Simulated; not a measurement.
cis-Fe(H2O)2(hfac)2 (C10H6F12FeO6). The state is a triplet with charge 0. Geometry PBE-D4/def2-SVP; atoms count from 1.

```xyz
35

Fe   -0.513    0.586   -0.678
O    -2.245    1.311   -1.531
H    -1.831    1.657   -2.358
H    -2.412    2.110   -0.986
O     0.026    1.412   -2.948
H     0.146    0.448   -3.111
H     0.908    1.811   -3.061
O    -1.360   -0.508    0.840
C    -1.325   -1.773    0.833
C    -1.782   -2.420    2.157
F    -3.059   -2.082    2.424
F    -1.012   -1.980    3.173
F    -1.705   -3.770    2.130
C    -0.936   -2.620   -0.233
C    -0.571   -2.135   -1.493
C    -0.276   -3.114   -2.637
F     0.943   -2.859   -3.164
F    -1.187   -2.963   -3.625
F    -0.300   -4.400   -2.237
O    -0.477   -0.906   -1.859
H    -0.968   -3.704   -0.084
O    -0.594    2.161    0.293
C     0.276    2.521    1.178
C    -0.078    3.838    1.867
F    -0.121    4.844    0.960
F     0.819    4.172    2.816
F    -1.295    3.762    2.446
C     1.466    1.850    1.490
C     1.871    0.704    0.785
C     3.237    0.072    1.067
F     4.036    0.178   -0.020
F     3.104   -1.238    1.354
F     3.866    0.667    2.104
O     1.224    0.106   -0.154
H     2.123    2.262    2.263
```

Single mean-field runs in def2-TZVP are fitted with def2-universal-jkfit. The name describes the quintet; other states may take another shape. At PBE0-D4/def2-TZVP a quintet of charge 0 lies 1.09 eV below the triplet, each at its own geometry.

(1) Estimate the Mulliken populations of the heavy atoms from the PBE0/def2-TZVP orbitals of the program.

(2) Where does the spin sit?

(3) And the Mayer bond orders between heavy atoms (over 0.3)?

Results:

(1) 
```csv
atom,charge (e),spin (α − β),d electrons
Fe1,0.51,2.08,6.54
O2,-0.53,0.00,–
O5,-0.64,0.01,–
O8,-0.38,0.03,–
C9,0.32,-0.01,–
C10,0.44,0.01,–
F11,-0.15,0.00,–
F12,-0.15,0.00,–
F13,-0.16,0.00,–
C14,-0.44,0.01,–
C15,0.37,-0.01,–
C16,0.43,0.00,–
F17,-0.15,0.00,–
F18,-0.15,0.00,–
F19,-0.15,0.00,–
O20,-0.43,0.00,–
O22,-0.39,0.00,–
C23,0.34,-0.07,–
C24,0.43,0.00,–
F25,-0.15,0.00,–
F26,-0.15,0.00,–
F27,-0.14,0.00,–
C28,-0.43,0.04,–
C29,0.31,-0.07,–
C30,0.44,0.00,–
F31,-0.15,0.00,–
F32,-0.14,0.00,–
F33,-0.15,0.00,–
O34,-0.36,0.00,–
```
Mulliken values depend strongly on the basis.

(2) Summed by element: Fe 2.08, O 0.03, H 0.00, C -0.10, F -0.01, of 2 unpaired in all. Largest on single atoms: Fe1 2.08, C23 -0.07, C29 -0.07.

(3) Fe1–O2 0.41 (2.06 Å); Fe1–O8 0.39 (2.05 Å); Fe1–O20 0.51 (1.90 Å); Fe1–O22 0.59 (1.85 Å); Fe1–O34 0.58 (1.88 Å); O8–C9 1.53 (1.27 Å); C9–C10 1.01 (1.54 Å); C9–C14 1.26 (1.42 Å); C10–F11 1.16 (1.35 Å); C10–F12 1.16 (1.35 Å); C10–F13 1.14 (1.35 Å); C14–C15 1.39 (1.40 Å); C15–C16 1.01 (1.53 Å); C15–O20 1.37 (1.28 Å); C16–F17 1.15 (1.35 Å); C16–F18 1.15 (1.35 Å); C16–F19 1.15 (1.35 Å); O22–C23 1.38 (1.29 Å); C23–C24 1.02 (1.53 Å); C23–C28 1.35 (1.40 Å); C24–F25 1.15 (1.35 Å); C24–F26 1.15 (1.35 Å); C24–F27 1.17 (1.35 Å); C28–C29 1.33 (1.40 Å); C29–C30 1.02 (1.53 Å); C29–O34 1.41 (1.29 Å); C30–F31 1.15 (1.35 Å); C30–F32 1.17 (1.35 Å); C30–F33 1.14 (1.35 Å).
